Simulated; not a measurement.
Reactions of `FCCO[SiH3]`.

Program: an electronic-structure code. Geometries: PBE0-D4/def2-TZVP. ΔE: electronic, gas phase. CBS: MP2 limit from def2 TZ/QZ plus the TZ coupled-cluster correction, frozen cores. This one scheme is used for every species, atoms too. For atomizations the MP2-based limit and the directly extrapolated one differ by several kJ/mol either way, and by 10 to 25 for some Ge, Se and Sn compounds, so smaller differences from it don't rank the levels. Functionals use def2-TZVPP. Open shells (•) are unrestricted, without spin–orbit coupling. Spin–orbit coupling would lower the free atoms: a little for C, F, O, Si. One conformer a species, not always the lowest.

```json
{"reaction": "`FCCO[SiH3]` + CH₃OH → `COCCF` + `O[SiH3]`", "HF/CBS(def2) (eV)": "-0.08", "r2SCAN-D4 (eV)": "-0.15", "CCSD(T)/CBS(def2) (eV)": "-0.14"}
{"reaction": "`FCCO[SiH3]` + H₂S → `[SiH3]OCS` + `CF`", "HF/CBS(def2) (eV)": "0.33", "r2SCAN-D4 (eV)": "0.27", "CCSD(T)/CBS(def2) (eV)": "0.28"}
{"reaction": "`FCCO[SiH3]` + H₂O → `OCF` + `CO[SiH3]`", "HF/CBS(def2) (eV)": "0.15", "r2SCAN-D4 (eV)": "0.21", "CCSD(T)/CBS(def2) (eV)": "0.31"}
{"reaction": "`FCCO[SiH3]` + `NBO` → `NBOCCF` + `O[SiH3]`", "HF/CBS(def2) (eV)": "-0.02", "r2SCAN-D4 (eV)": "-0.03", "CCSD(T)/CBS(def2) (eV)": "-0.03"}
{"reaction": "`FCCO[SiH3]` → `[O]CCF`• + `[SiH3]`•", "HF/CBS(def2) (eV)": "3.71", "r2SCAN-D4 (eV)": "4.65", "CCSD(T)/CBS(def2) (eV)": "5.12"}
{"reaction": "`FCCO[SiH3]` + `C[SiH2]O` → `C[SiH2]OCF` + `CO[SiH3]`", "HF/CBS(def2) (eV)": "0.19", "r2SCAN-D4 (eV)": "0.22", "CCSD(T)/CBS(def2) (eV)": "0.28"}
{"reaction": "`FCCO[SiH3]` + H₂S → `[SiH3]OCCS` + H–F", "HF/CBS(def2) (eV)": "-0.12", "r2SCAN-D4 (eV)": "-0.28", "CCSD(T)/CBS(def2) (eV)": "-0.42"}
{"reaction": "`FCCO[SiH3]` → `CO[SiH3]` + `[CH]F`", "HF/CBS(def2) (eV)": "3.50", "r2SCAN-D4 (eV)": "4.15", "CCSD(T)/CBS(def2) (eV)": "3.94"}
{"reaction": "`FCCO[SiH3]` → `FCO[SiH3]` + `[CH2]` (triplet)", "HF/CBS(def2) (eV)": "2.76", "r2SCAN-D4 (eV)": "4.00", "CCSD(T)/CBS(def2) (eV)": "4.25"}
{"reaction": "`FCCO[SiH3]` → 2 C• + F• + 7 H• + O• + Si•", "HF/CBS(def2) (eV)": "33.51", "r2SCAN-D4 (eV)": "45.44", "CCSD(T)/CBS(def2) (eV)": "45.49"}
```

Largest T1 diagnostic: 0.018, for `[CH]F`.

Wall-clock times of runs on species here (2 to 13 atoms): PBE0-D4/def2-TZVPP single point (21 runs), 0.15 to 4.9 s each; r2SCAN-D4/def2-TZVPP single point (21 runs), 0.45 to 8.5 s each; PBE0-D4/def2-TZVP relaxation (21 runs), 0.6 to 62 s each; CCSD(T)/def2-TZVPP single point (21 runs), 0.25 s to 5.9 min each; PBE0-D4/def2-TZVP vibrational analysis (20 runs), 0.8 s to 4.7 min each. They ran on 2 to 4 threads of various AMD EPYC, Arm Neoverse and Intel Xeon processors (where recorded). Some hosts were shared with other jobs. The program was a development build.
